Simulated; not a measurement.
Reactions of `[NH]=[Nb]([NH2])([OH])[F]`.

Gas-phase electronic energies from the program, PBE0-D4/def2-TZVP geometries. CCSD(T)/CBS is the MP2 limit (def2-TZVPP, def2-QZVPP) plus CCSD(T) − MP2 in def2-TZVPP, frozen cores. This one scheme is used for every species. Double bonds are as drawn, so ΔE can hold a change between cis and trans. Elements past krypton have def2 core potentials. For Nb outer-core shells are correlated without core-valence functions, which leaves a few kJ/mol of doubt a bond. One conformer a species, not always the lowest.

Order these by ΔE at CCSD(T)/CBS, lowest first. (Estimate.)
A. `[NH]=[Nb]([NH2])([OH])[F]` + `[SiH3]/N=C/Cl` → `[NH]=[Nb]([NH2])([F])[Cl]` + `O/C=N/[SiH3]`
B. `[NH]=[Nb]([NH2])([OH])[F]` + `N[SiH](N)S` → `[NH]=[Nb]([NH2])([NH2])[OH]` + `N[SiH](F)S`
C. `[NH]=[Nb]([NH2])([OH])[F]` + `CO[SiH]([SiH3])S` → `C[O][Nb](=[NH])([OH])[F]` + `N[SiH]([SiH3])S`
D. `[NH]=[Nb]([NH2])([OH])[F]` + `CB(C)O` → `[CH3][Nb](=[NH])([NH2])[F]` + `CB(O)O`

A (-0.78 eV), C (-0.06 eV), B (+0.04 eV), D (+0.26 eV).

Largest T1 diagnostic: 0.020, for `[NH]=[Nb]([NH2])([OH])[F]`.

Wall times of runs on species here (8 to 13 atoms): PBE0-D4/def2-TZVPP single point (13 runs), 2.2 to 14 s each; PBE0-D4/def2-TZVP vibrational analysis (12 runs), 90 s to 10 min each. They ran on 2 to 4 threads of various Arm Neoverse and Intel Xeon processors (where recorded). Some hosts were shared, so the times are rough. The program was a development build.
